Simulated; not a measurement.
Reactions of `C#[C][GeH]([CH3])[CH3]`.

Computed with an electronic-structure code on PBE0-D4/def2-TZVP structures; ΔE is electronic, products minus reactants. CCSD(T)/CBS is the MP2 limit (def2-TZVPP, def2-QZVPP) plus CCSD(T) − MP2 in def2-TZVPP, frozen cores. def2 core potentials past Kr. For Ge, Y outer-core shells are correlated without core-valence functions, which leaves a few kJ/mol of doubt a bond. Scalar relativity is left out up to krypton.

Q: Order these by ΔE at CCSD(T)/CBS, lowest first. (Best estimate.)
A. `C#[C][GeH]([CH3])[CH3]` + `[SH][GeH]` → `C[S][GeH]` + `C#[C][GeH2][CH3]`
B. `C#[C][GeH]([CH3])[CH3]` + `O[SiH3]` → `C#CO[SiH3]` + `[CH3][GeH2][CH3]`
C. `C#[C][GeH]([CH3])[CH3]` + `[F][Y]([F])[F]` → `C#[C][GeH]([CH3])[F]` + `[CH3][Y]([F])[F]`

A: A (+34.2 kJ/mol), B (+123.6 kJ/mol), C (+179.8 kJ/mol).

Largest T1 diagnostic: 0.015, for `[F][Y]([F])[F]`.

Wall-clock times of runs on species here: CCSD(T)/def2-QZVPP single point (2 runs), 27 to 65 s each. They ran on 2 threads (processor not recorded), plus one NVIDIA H100 GPU for one of the runs. Some shared GPUs; development build.
